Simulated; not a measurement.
Computed order of ionisation of titanium. At each step one electron was removed from each of the four highest sub-shells of the ion before, moves of one valence electron (up to charge 6) and the configuration listed by NIST were tried, and the lowest configuration was kept. Calculated with a radial shooting solver on a logarithmic mesh with Libxc functionals: scalar-relativistic Kohn-Sham, PBE, spin-polarised, spherical densities, finite nucleus; Fermi nuclear charge, rms radius of each element as measured or else 0.836 A^(1/3) + 0.57 fm. Open shells are filled with parallel spins first.

| species | lowest configuration found | NIST configuration | margin to the next tried (eV) | IE (eV) | NIST IE (eV) | kind |
|---|---|---|---|---|---|---|
| Ti | [Ar] 3d3 4s1 | [Ar] 3d2 4s2 lies 0.205 eV higher | 0.205 | 6.720 | 6.828 | exp. |
| Ti+ | [Ar] 3d3 | [Ar] 3d2 4s1 lies 0.190 eV higher | 0.190 | 14.258 | 13.576 | exp. |
| Ti2+ | [Ar] 3d2 | same | 4.427 | 27.575 | 27.492 | exp. |
| Ti3+ | [Ar] 3d1 | same | 9.975 | 43.550 | 43.267 | exp. |
| Ti4+ | [Ar] | same | 35.853 | 99.339 | 99.30 | exp. |
| Ti5+ | [Ne] 3s2 3p5 | same | 24.875 | 119.65 | 119.53 | semi-emp. |
| Ti6+ | [Ne] 3s2 3p4 | same | 25.170 | 140.38 | 140.7 | semi-emp. |
| Ti7+ | [Ne] 3s2 3p3 | same | 25.394 | 169.18 | 170.5 | semi-emp. |
| Ti8+ | [Ne] 3s2 3p2 | same | 17.519 | 192.56 | 192.1 | semi-emp. |
| Ti9+ | [Ne] 3s2 3p1 | same | 19.514 | 216.15 | 215.9 | exp. |
| Ti10+ | [Ne] 3s2 | same | 22.139 | 265.29 | 265.1 | semi-emp. |
| Ti11+ | [Ne] 3s1 | same | 451.36 | 292.97 | 291.50 | semi-emp. |
| Ti12+ | [Ne] | same | 459.08 | 789.64 | 787.67 | exp. |
| Ti13+ | [He] 2s2 2p5 | same | 85.442 | 865.19 | 864 | semi-emp. |

Reference values: NIST Atomic Spectra Database (exp. = measured, semi-emp. = semi-empirical, theory = theoretical value adopted there). Open shells are spherical and high-spin; term and fine-structure splittings are not resolved.

Cost: 15 timed runs behind this took 0.07 to 0.17 s of wall time each (median 0.11 s), on one thread (processor not recorded).
